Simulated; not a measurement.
Coupled-cluster diagnostics for Si4Ni3.

Geometry of the singlet (r2SCAN-D4/def2-SVP):

```csv
atom,x (Å),y (Å),z (Å)
Ni1,-0.636,-1.922,-0.825
Ni2,-1.481,2.068,-0.120
Ni3,1.332,0.156,2.165
Si4,-0.139,1.319,1.276
Si5,0.828,-0.883,0.431
Si6,0.945,-0.996,-1.996
Si7,-0.849,0.256,-0.932
```

Correlated methods freeze 35 core orbitals; core or outer-core shells of Ni are correlated, in sets that lack core-valence functions. No other spin state of charge 0 was run. Another isomer (triplet) lies 0.92 eV lower at PBE0-D4/def2-TZVP; other spin states weren't run for this one.

Estimate the CCSD(T) correlation energy, the shares of MP2 and (T), T1 and the reference's ⟨S²⟩ for: charge 0, singlet, own geometry in def2-SVP; and the rough time on 4 threads of Intel Xeon 6975P-C on a shared host.


```tsv
state	basis	correlation (eV)	MP2 share (%)	(T) share (%)	T1	⟨S²⟩ (pure)	wall time	remarks
charge 0, singlet, own geometry	def2-SVP	-54.886	101.2	8.8	0.127	0.00 (0.00)	6.5 min	large T1 (0.127), restricted SCF unstable
```
Customary marks for T1 are 0.02 (closed shells), 0.045 (open shells) and about 0.05 (3d metals). T1 exceeds 0.02 in 1 of 1 rows and 0.045 in 1; the higher it lies, the less the single-reference result can be trusted.
